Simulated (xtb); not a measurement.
xtb input (GFN1-xTB):

```bash
xtb mol.xyz --gfn 1 --opt tight --chrg -1 --uhf 1
```
mol.xyz:
```
2

Zr    -0.00000000    -0.00000000    -0.29471518
O      0.00000000     0.00000000     1.47357589
```

Output:

```
           -------------------------------------------------
          |                Calculation Setup                |
           -------------------------------------------------

           -------------------------------------------------
          |                 G F N 1 - x T B                 |
           -------------------------------------------------

        Reference                      10.1021/acs.jctc.7b00118
      * Hamiltonian:
        H0-scaling (s, p, d)           1.850000    2.250000    2.000000
        zeta-weighting                 0.000000
      * Dispersion:
        s8                             2.400000
        a1                             0.630000
        a2                             5.000000
        s9                             0.000000
      * Repulsion:
        kExp                           1.500000
        rExp                           1.000000
      * Coulomb:
        alpha                          2.000000
        third order                    atomic
        anisotropic                    false
      * Halogen bond correction:
        rad-scale                      1.300000
        damping                        0.440000

          ...................................................
          :                      SETUP                      :
          :.................................................:
          :  # basis functions                  14          :
          :  # atomic orbitals                  13          :
          :  # shells                            5          :
          :  # electrons                        11          :
          :  # halogen bonds                     0          :
          :  max. iterations                   250          :
          :  Hamiltonian                  GFN1-xTB          :
          :  restarted?                      false          :
          :  GBSA solvation                  false          :
          :  PC potential                    false          :
          :  electronic temp.          300.0000000     K    :
          :  accuracy                    1.0000000          :
          :  -> integral cutoff          0.2500000E+02      :
          :  -> integral neglect         0.1000000E-07      :
          :  -> SCF convergence          0.1000000E-05 Eh   :
          :  -> wf. convergence          0.2000000E-04 e    :
          :  Broyden damping             0.4000000          :
          :  net charge                         -1          :
          :  unpaired electrons                  1          :
          ...................................................

 iter      E             dE          RMSdq      gap      omega  full diag
   1     -4.9893953 -0.498940E+01  0.341E+01    0.60       0.0  T
   2     -5.8517440 -0.862349E+00  0.160E+01    0.34       1.0  T
   3     -6.0331160 -0.181372E+00  0.909E+00    0.35       1.0  T
   4     -5.5635135  0.469602E+00  0.173E+01    0.52       1.0  T
   5     -6.0182098 -0.454696E+00  0.730E+00    0.35       1.0  T
   6     -6.0865580 -0.683482E-01  0.342E+00    0.37       1.0  T
   7     -6.0888951 -0.233712E-02  0.312E+00    0.37       1.0  T
[...]
      -------------------------------------------------------------
         1        2.0000           -0.4675612             -12.7230
         2        2.0000           -0.2237844              -6.0895
         3        2.0000           -0.2237844              -6.0895
         4        2.0000           -0.2202307              -5.9928
         5        1.4989           -0.0785254              -2.1368
         6        1.4989           -0.0785254              -2.1368 (HOMO)
         7        0.0011           -0.0655962              -1.7850 (LUMO)
         8        0.0011           -0.0655962              -1.7850
         9                         -0.0510818              -1.3900
        10                          0.0407037               1.1076
        11                          0.0553681               1.5066
       ...                                ...                  ...
        13                          0.5527492              15.0411
      -------------------------------------------------------------
                  HL-Gap            0.0129292 Eh            0.3518 eV
             Fermi-level           -0.0752931 Eh           -2.0488 eV

 SCC (total)                   0 d,  0 h,  0 min,  0.002 sec
 SCC setup                      ...        0 min,  0.000 sec (  3.889%)
 Dispersion                     ...        0 min,  0.000 sec (  0.651%)
 classical contributions        ...        0 min,  0.000 sec (  0.210%)
 integral evaluation            ...        0 min,  0.001 sec ( 43.219%)
 iterations                     ...        0 min,  0.000 sec ( 12.421%)
 molecular gradient             ...        0 min,  0.001 sec ( 33.531%)
 printout                       ...        0 min,  0.000 sec (  4.730%)

         :::::::::::::::::::::::::::::::::::::::::::::::::::::
         ::                     SUMMARY                     ::
         :::::::::::::::::::::::::::::::::::::::::::::::::::::
         :: total energy              -6.071428176992 Eh    ::
         :: gradient norm              0.000121681385 Eh/a0 ::
         :: HOMO-LUMO gap              0.351822050460 eV    ::
         ::.................................................::
         :: SCC energy                -6.098012353995 Eh    ::
         :: -> electrostatic           0.176642142869 Eh    ::
         :: repulsion energy           0.026838248473 Eh    ::
         :: dispersion energy         -0.000254071471 Eh    ::
         :: halogen bond corr.         0.000000000000 Eh    ::
         :: add. restraining           0.000000000000 Eh    ::
         :: total charge              -1.000000000257 e     ::
         :::::::::::::::::::::::::::::::::::::::::::::::::::::

           -------------------------------------------------
          |                Property Printout                |
           -------------------------------------------------

    * Orbital Energies and Occupations

         #    Occupation            Energy/Eh            Energy/eV
      -------------------------------------------------------------
         1        2.0000           -0.4675612             -12.7230
         2        2.0000           -0.2237844              -6.0895
         3        2.0000           -0.2237844              -6.0895
         4        2.0000           -0.2202307              -5.9928
         5        1.4989           -0.0785254              -2.1368
         6        1.4989           -0.0785254              -2.1368 (HOMO)
         7        0.0011           -0.0655962              -1.7850 (LUMO)
         8        0.0011           -0.0655962              -1.7850
         9                         -0.0510818              -1.3900
        10                          0.0407037               1.1076
        11                          0.0553681               1.5066
        12                          0.0553681               1.5066
        13                          0.5527492              15.0411
      -------------------------------------------------------------
                  HL-Gap            0.0129292 Eh            0.3518 eV
             Fermi-level           -0.0752931 Eh           -2.0488 eV

  Mulliken/CM5 charges         n(s)   n(p)   n(d)
     1Zr   -0.33380 -0.07056   0.220  0.697  3.417
     2O    -0.66620 -0.92944   1.630  5.036  0.000

Wiberg/Mayer (AO) data.
largest (>0.10) Wiberg bond orders for each atom

 ---------------------------------------------------------------------------
     #   Z sym  total        # sym  WBO       # sym  WBO       # sym  WBO
 ---------------------------------------------------------------------------
     1  40 Zr   2.220 --     2 O    2.220
     2   8 O    2.220 --     1 Zr   2.220
 ---------------------------------------------------------------------------

Topologies differ in total number of bonds
Writing topology from bond orders to xtbtopo.mol

 dipole moment from electron density (au)
     X       Y       Z
  -0.0000   0.0000  -3.4613  total (Debye):    8.798

           -------------------------------------------------
          |                Geometry Summary                 |
           -------------------------------------------------

      molecular mass/u    :      107.2230465
   center of mass at/Å    :        0.0000000      -0.0000000      -0.0418389
  moments of inertia/u·Å² :        0.0000000E+00   0.4408321E+02   0.4408321E+02
rotational constants/cm⁻¹ :             Infinity   0.3824048E+00   0.3824048E+00

optimized geometry written to: xtbopt.xyz

           -------------------------------------------------
          | TOTAL ENERGY               -6.071428176992 Eh   |
          | GRADIENT NORM               0.000121681385 Eh/α |
          | HOMO-LUMO GAP               0.351822050460 eV   |
           -------------------------------------------------

------------------------------------------------------------------------
Note: The following floating-point exceptions are signalling: IEEE_DIVIDE_BY_ZERO IEEE_DENORMAL
normal termination of xtb
------------------------------------------------------------------------
 total:
 SCF:
 ANC optimizer:
```
